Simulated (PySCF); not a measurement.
Compound: PhCHF2, C₇H₆F₂.
SMILES with atom numbers: `[F:1][CH:2]([F:3])[c:4]1[cH:5][cH:6][cH:7][cH:8][cH:9]1` (hydrogens: H10 on C2; H11 on C5; H12 on C6; H13 on C7; H14 on C8; H15 on C9)

All values: wB97X-D/pcSseg-2 (PySCF, non-relativistic), on one gas-phase PBE0-D3(BJ)/def2-TZVP geometry that isn't relaxed in the solvent. The solvent is an IEF-PCM continuum (Bondi radii, 1.10 Å for H, scaled by 1.2). Specific hydrogen bonds and non-electrostatic terms are outside this model.

Gas phase at wB97X-D/pcSseg-2: HOMO -9.46 eV, LUMO 0.89 eV, dipole 2.47 D.

What does the continuum do to the energy, the frontier levels and the dipole at wB97X-D/pcSseg-2 in chloroform?

```
   solvent      ε  E(solvent) − E(gas) (kcal/mol)  polarisation term (kcal/mol)  distortion of the solute (kcal/mol)  HOMO (eV)  LUMO (eV)  dipole (D)
chloroform  4.711                           -3.51                         -3.88                                 0.37      -9.36       0.99        2.91
```

Polarisation term: ½ Σ q·V over the induced surface charges. Distortion: the rise of the solute's own energy as its density leaves the gas-phase optimum.

Which radius a makes the point-dipole formula ΔE = −[(ε − 1)/(2ε + 1)]·μ²/a³ give the value in chloroform, with the gas-phase dipole?

μ = 0.971 au and |ΔE| = 0.00560 Eh give a = 2.07 Å; the farthest nucleus lies 3.17 Å from the centroid of the nuclei, so such a sphere wouldn't even hold the nuclei. The formula assumes a rigid point dipole at the centre of a sphere.

The values belong to the conformer `[F:1][CH:2]([F:3])[c:4]1[cH:5][cH:6][cH:7][cH:8][cH:9]1`: F1–C2–C4–C5 -71°.

wB97X-D is run here without its empirical dispersion term; that term would change no orbital, density or response property at a fixed geometry.

Time and hardware: of two timed runs behind this (wB97X-D/pcSseg-2 NMR shielding; inputs of 15 atoms), the shorter took 3.5 min of wall time and the longer 3.8 min, on 2 threads of Intel Xeon at 2.5 GHz. The hosts were shared with other jobs, which can slow a run.
